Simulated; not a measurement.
`[BH2][Al]([CH3])[SiH2]F` + `BO` → `BO[SiH2]F` + `[BH2][AlH][CH3]`  (cleavage of the Si–Al bond)

Calculated with an electronic-structure code (gas phase, PBE0-D4/def2-TZVP geometries, no zero-point term in ΔE). CCSD(T)/CBS adds triple-zeta CCSD(T) − MP2 to the extrapolated MP2 energy (def2 sets, frozen cores). This one scheme is used for every species. DFT in def2-TZVPP. One conformer a species, not always the lowest.

| level | ΔE (kJ/mol) |
| --- | --- |
| BLYP-D4 | -94.9 |
| PBE0-D4 | -85.8 |
| PBE | -75.3 |
| r2SCANh | -101.3 |

**Question.** What does CCSD(T)/CBS give? (An estimate is asked.)

**Answer.** The calculation gave: -106.3 kJ/mol. The listed levels differ from it by 11.4, 20.5, 31.0, 5.0 kJ/mol.

Largest T1 diagnostic among the species: 0.014.

At CCSD(T), def2-SVP lies +10.1 kJ/mol from the extrapolated value and def2-TZVPP +0.5 kJ/mol. From r2SCAN to r2SCAN0 (25 % exact exchange), in def2-TZVPP and without D4, ΔE moves by −5.1 kJ/mol. In def2-TZVPP, CCSD(T) changes the Hartree–Fock value by +27.0 kJ/mol (the triples alone add +3.7 kJ/mol) and MP2 changes it by +18.3 kJ/mol.

CCSD(T)/CBS has its own doubt, a few kJ/mol and more with outer-core shells, so smaller differences from it don't rank the levels.

Wall-clock times of runs on species here (5 to 12 atoms): BLYP-D4/def2-TZVPP single point (4 runs), 0.65 to 2.1 s each; PBE0-D4/def2-TZVP vibrational analysis (4 runs), 13 to 93 s each. They ran on 2 to 4 threads of Arm Neoverse V1 or Intel Xeon Platinum 8581C (where recorded). Some hosts were shared, so the times are rough. The program was a development build.
